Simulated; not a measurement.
Consider the substitution at a C–Al bond: `C[NH][Al]([CH3])[F]` + `[O]=[Mo]([OH])([OH])([Cl])[Cl]` → `C[O][Mo](=[O])([OH])([Cl])[Cl]` + `C[NH][AlH][F]`.

Calculated with an electronic-structure code (gas phase, PBE0-D4/def2-TZVP geometries, no zero-point term in ΔE). CCSD(T)/CBS adds triple-zeta CCSD(T) − MP2 to the extrapolated MP2 energy (def2 sets, frozen cores). DFT in def2-TZVPP. B3LYP here is the variant with VWN-RPA as its local correlation; programs differ in this. def2 core potentials past Kr. For Mo outer-core shells are correlated without core-valence functions, which leaves a few kJ/mol of doubt a bond. One conformer a species, not always the lowest.

`C[NH][Al]([CH3])[F]`:

Z-matrix (Å, degrees):
```
C
N 1 1.447
H 1 1.093 2 110.1
H 1 1.097 2 112.4 3 119.2
H 1 1.097 2 112.4 3 -119.2
Al 2 1.763 1 128.8 3 0.1
H 2 1.009 1 112.1 3 -179.9
F 6 1.656 2 115.4 1 180.0
C 6 1.937 2 124.6 1 0.0
H 9 1.094 6 110.8 2 119.8
H 9 1.094 6 110.9 2 -121.9
H 9 1.092 6 112.5 2 -1.0
```

`[O]=[Mo]([OH])([OH])([Cl])[Cl]`:

Cartesian coordinates in Å:
```
O 0.466 1.011 -1.667
Mo 0.099 -0.008 -0.426
O -1.751 0.109 -0.438
O 1.760 -0.158 0.382
Cl -0.311 1.062 1.675
Cl 0.121 -2.129 -1.208
H -2.294 0.216 0.350
H 1.910 -0.103 1.331
```

`C[O][Mo](=[O])([OH])([Cl])[Cl]`:

Z-matrix (Å, degrees):
```
Mo
Cl 1 2.318
O 1 1.838 2 85.4
O 1 1.863 2 86.3 3 161.5
O 1 1.648 2 113.6 3 -99.5
Cl 1 2.316 2 132.9 3 79.6
C 3 1.394 1 137.5 2 66.4
H 4 0.961 1 126.6 2 -65.6
H 7 1.096 3 109.5 1 60.1
H 7 1.096 3 109.5 1 -59.6
H 7 1.091 3 108.8 1 -179.7
```

`C[NH][AlH][F]`:

```xyz
9

C     1.082   -0.649    0.259
N    -0.239   -0.107    0.501
Al   -1.207    0.863   -0.600
F    -2.694    1.364   -0.083
H     1.098   -1.744    0.307
H     1.425   -0.367   -0.740
H     1.824   -0.272    0.972
H    -0.589   -0.345    1.416
H    -0.699    1.255   -2.034
```

| level | ΔE (kJ/mol) | difference from CCSD(T)/CBS |
| --- | --- | --- |
| PBE-D4 | 71.9 | -2.2 |
| B3LYP-D4 | 67.0 | -7.1 |
| ωB97X-V | 70.3 | -3.8 |
| B2PLYP | 69.2 | -4.9 |
| PBE | 74.3 | 0.2 |
| r2SCAN | 75.3 | 1.2 |
| PBE0 | 76.7 | 2.6 |
| B3LYP | 70.8 | -3.3 |
| HF/def2-TZVPP | 63.8 | -10.3 |
| MP2/def2-TZVPP | 71.3 | -2.8 |
| SCS-MP2/def2-TZVPP | 67.0 | -7.1 |
| HF/def2-QZVPP | 63.6 | -10.5 |
| MP2/def2-QZVPP | 73.6 | -0.5 |
| SCS-MP2/def2-QZVPP | 69.7 | -4.4 |
| HF/CBS(def2) | 63.6 | -10.5 |
| MP2/CBS(def2) | 75.3 | 1.2 |
| CCSD(T)/CBS | 74.1 | 0 |

Largest T1 diagnostic among the species: 0.024, so the coupled-cluster value is less sure than usual.

In def2-TZVPP, CCSD(T) changes the Hartree–Fock value by +6.3 kJ/mol (the triples alone add −2.4 kJ/mol) and MP2 changes it by +7.5 kJ/mol. The D4 term adds −3.9 kJ/mol with B3LYP and −2.2 kJ/mol with PBE0; it sums over pairs of atoms, weighted by their polarisabilities, and B3LYP, whose exchange is more repulsive, gets the larger term.

CCSD(T)/CBS has its own doubt, a few kJ/mol and more with outer-core shells, so smaller differences from it don't rank the levels.

Wall-clock times of runs on species here (8 to 12 atoms): PBE-D4/def2-TZVPP single point (4 runs), 0.9 to 9.5 s each on 2 to 4 threads, plus one NVIDIA H100 GPU for one of the runs; PBE0-D4/def2-TZVPP single point (4 runs), 1 to 8 s each on 2 to 4 threads, plus one NVIDIA H100 GPU for one of the runs; MP2/def2-QZVPP single point (4 runs), 6 to 21 s each on 2 to 4 threads, plus one NVIDIA H100 GPU for 2 of the runs; wB97X-V/def2-TZVPP single point (4 runs), 2.5 to 16 s each on 2 to 4 threads, plus one NVIDIA H100 GPU for one of the runs; CCSD(T)/def2-TZVPP single point (4 runs), 10 to 84 s each on 2 to 4 threads, plus one NVIDIA H100 GPU for 2 of the runs; PBE0-D4/def2-TZVP vibrational analysis (3 runs), 57 s to 2.2 min each on 2 to 4 threads, plus one NVIDIA H100 GPU for one of the runs. They ran on AMD EPYC 7R13 or AMD EPYC 9R45 (where recorded). Some hosts and some GPUs were shared, and the program was a development build.
